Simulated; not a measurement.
Reactions of C2H8BN (`CBNC`).

Gas-phase electronic energies from the program, PBE0-D4/def2-TZVP geometries. CCSD(T)/CBS adds triple-zeta CCSD(T) − MP2 to the extrapolated MP2 energy (def2 sets, frozen cores). This one scheme is used for every species. def2 core potentials past Kr. For Ga, Sn, Te outer-core shells are correlated without core-valence functions, which leaves a few kJ/mol of doubt a bond. Scalar relativity is left out up to krypton. Each species was taken in one conformer, which may not be the lowest.

(1) Order these by ΔE at CCSD(T)/CBS, lowest first. (Best estimate.)
A. `CBNC` + `NC(O)(F)F` → `CNC(O)(F)F` + `CBN`
B. `CBNC` + H–F → `CBF` + CH₃NH₂
C. `CBNC` + H₂S → `CNBS` + CH₄
D. `CBNC` + `O=CO` → `CBOC=O` + CH₃NH₂
E. `CBNC` + `OCF` → `CBC(O)F` + CH₃NH₂
F. `CBNC` + `[GaH2][SnH3]` → `C[BH][SnH2][GaH2]` + CH₃NH₂
G. `CBNC` + `FC(F)(F)[TeH]` → `C[Te]C(F)(F)F` + `CBN`
H. `CBNC` + `C#CN` → `C#CNC` + `BNC`

Largest T1 diagnostic: 0.016, for `O=CO`.

Results:

(1) C (-68.2 kJ/mol), G (-51.2 kJ/mol), A (-4.8 kJ/mol), B (+3.7 kJ/mol), D (+38.9 kJ/mol), H (+72.2 kJ/mol), F (+148.6 kJ/mol), E (+165.5 kJ/mol).

Wall-clock times of runs on species here: PBE0-D4/def2-TZVP vibrational analysis (20 runs), 1.2 s to 3.3 min each. They ran on 2 to 4 threads of various AMD EPYC, Arm Neoverse and Intel Xeon processors (where recorded), plus one NVIDIA H100 GPU for one of the runs. Some shared hosts and GPUs; development build.
